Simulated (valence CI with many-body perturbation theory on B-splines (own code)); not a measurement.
**Isoelectronic trend, 40 electrons, Ac49+ to Db65+**

Level of theory: relativistic CI+MBPT: four valence electrons over a frozen Dirac-Fock core [Kr], radial functions for each j: 9 s, 9 p, 10 d, 8 f, 5 g, 3 h, 1 i, with the one-electron correlation potential Σ1, the two-electron term Σ2, the three-electron term Σ3, Breit, model QED; selected CI, second order for the rest (own B-spline code, finite nucleus). Basis and details of the method differ along the sequence, and some ions are missing.

Excitation energies in eV above the lowest level of each ion. Labels name the leading LS component, so a column can jump where levels mix; a blank means that no level of the computed list carries the label, and where several do, the lowest of them is shown. The ionisation energies from NIST are mostly theoretical or semi-empirical. By estimate, terms of the open shell hold to 2 to 4 % up to charges of about 25 and to about 1 % beyond; near the neutral end and where shells cross, configurations can be misplaced by 0.1 to 0.6 eV.

| Ion | Lowest level | IE (eV) | IE, NIST (eV) | 4d⁴ ⁵D_2 | 4d⁴ ³F_4 | 4d⁴ ³F_3 | 4d⁴ ³H_4 | 4d⁴ ³D_1 | 4d⁴ ³G_4 | 4d⁴ ³F_2 |
| --- | --- | --- | --- | --- | --- | --- | --- | --- | --- | --- |
| Ac49+ | 4d⁴ ³P_0 | 2763.8 | 2762 ± 4 | 52.11 | 50.63 | 53.64 | 94.66 | 99.85 | 102.0 | 102.7 |
| Th50+ | 4d⁴ ³P_0 | 2865.7 | 2864 ± 4 | 55.15 | 53.61 | 56.70 | 100.5 | 105.8 | 108.0 | 108.7 |
| Pa51+ | 4d⁴ ³P_0 | 2969.4 | 2968 ± 4 | 58.33 | 56.72 | 59.89 | 106.6 | 112.0 | 114.2 | 114.9 |
| Cm56+ | 4d⁴ ³P_0 | 3516.5 | 3515 ± 5 | 76.36 | 74.40 | 77.98 | 141.5 | 147.5 | 149.8 | 150.6 |
| Bk57+ | 4d⁴ ³P_0 | 3631.5 | 3630 ± 6 | 80.42 | 78.40 | 82.06 | 149.4 | 155.5 | 157.8 | 158.6 |
| Cf58+ | 4d⁴ ³P_0 | 3748.5 | 3747 ± 6 | 84.64 | 82.56 | 86.30 | 157.7 | 163.8 | 166.1 | 167.0 |
| Es59+ | 4d⁴ ³P_0 | 3867.4 | 3866 ± 7 | 89.03 | 86.88 | 90.71 | 166.2 | 172.5 | 174.8 | 175.7 |
| Fm60+ | 4d⁴ ³P_0 | 3988.2 | 3986 ± 10 | 93.60 | 91.38 | 95.29 | 175.1 | 181.5 | 183.9 | 184.7 |
| Md61+ | 4d⁴ ³P_0 | 4111 | 4109 ± 12 | 98.34 | 96.06 | 100.0 | 184.4 | 190.9 | 193.2 | 194.1 |
| No62+ | 4d⁴ ³P_0 | 4235.7 | 4234 ± 15 | 103.3 | 214.6 | 105.0 | 194.0 | 200.6 | 203.0 | 203.9 |
| Lr63+ | 4d⁴ ³P_0 | 4362.3 | 4360 ± 19 | 108.4 |  | 110.1 | 204.0 | 210.8 | 213.1 | 214.1 |
| Rf64+ | 4d⁴ ³P_0 | 4490.8 | 4489 ± 24 | 211.6 |  | 115.4 | 214.4 | 221.3 | 223.7 |  |
| Db65+ | 4d⁴ ³P_0 | 4621.3 | 4620 ± 30 | 222.4 |  | 121.0 | 225.2 |  |  |  |

Does the computed ground configuration or its J change in this range?

No, it stays 4d⁴ with J = 0; its leading component is 61 % ³P at the start and 62 % ³P at the end, where the leading jj configuration holds 100 %.

Shares of the ionisation energy in eV, for some of the ions:

```csv
Ion,Σ1,Σ2,Σ3,Breit,QED
Ac49+,3.01,2.69,-0.0230,-2.39,0.176
Pa51+,3.05,2.74,-0.0304,-2.65,0.189
Bk57+,3.13,2.88,-0.0531,-3.56,0.229
Es59+,3.16,2.93,-0.0608,-3.90,0.242
Md61+,3.19,2.98,-0.0687,-4.26,0.254
Lr63+,3.21,3.03,-0.0766,-4.64,0.266
Db65+,3.24,3.09,-0.0847,-5.04,0.277
```

Cost: 13 timed runs behind this needed 90 s to 3.3 min of wall time each (median 1.9 min), on one thread of various AMD EPYC, Arm Neoverse and Intel Xeon processors. The hosts were shared, so the times are rough.
